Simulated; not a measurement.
The numbers below are computed, except where a source is named.
Rg7+, configuration [Hg] 5f14 6p5 6d5 (not the ground configuration). Level of theory: scalar-relativistic Kohn-Sham, PBEsol, spin-polarised, spherical densities, finite nucleus; open shells are filled with parallel spins first (spin-orbit coupling, left out, can overturn this in heavy ions); Fermi nuclear charge, rms radius 6.05 fm (estimated from 0.836 A^(1/3) + 0.57 fm) (a radial shooting solver on a logarithmic mesh with Libxc functionals).

Unscreened Slater integrals over Kohn-Sham orbitals (hartree). They are taken over the spin-up orbitals.

F0(6d,6d): 0.61506
F2(6d,6d): 0.33870
F4(6d,6d): 0.23267
F0(6d,6p): 0.67795
F2(6d,6p): 0.35202
G1(6d,6p): 0.40492
G3(6d,6p): 0.25928
F0(6d,5f): 0.74740
F2(6d,5f): 0.24761
F4(6d,5f): 0.12880
G1(6d,5f): 0.086262
G3(6d,5f): 0.079929
G5(6d,5f): 0.065340
F0(6d,6s): 0.71526
G2(6d,6s): 0.20165
F0(6p,6p): 0.77828
F2(6p,6p): 0.43018
F0(6p,5f): 0.90578
F2(6p,5f): 0.37265
G2(6p,5f): 0.17919
G4(6p,5f): 0.14402
F0(6p,6s): 0.84711
G1(6p,6s): 0.50301
F0(5f,5f): 1.2438
F2(5f,5f): 0.63535
F4(5f,5f): 0.42420
F6(5f,5f): 0.31550
F0(5f,6s): 1.0516
G3(5f,6s): 0.28038
F0(6s,6s): 0.95183

Derived for the open shells (J is the average intra-shell exchange parameter used in DFT+U). 6p: J = F2/5 = 0.08604 hartree. 6d: Racah B = F2/49 - 5 F4/441 = 0.004274 hartree, C = 35 F4/441 = 0.01847 hartree, C/B = 4.32, F4/F2 = 0.687, J = (F2 + F4)/14 = 0.04081 hartree.

Time and hardware: the calculation behind this took 0.34 s of wall time on one thread (processor not recorded).
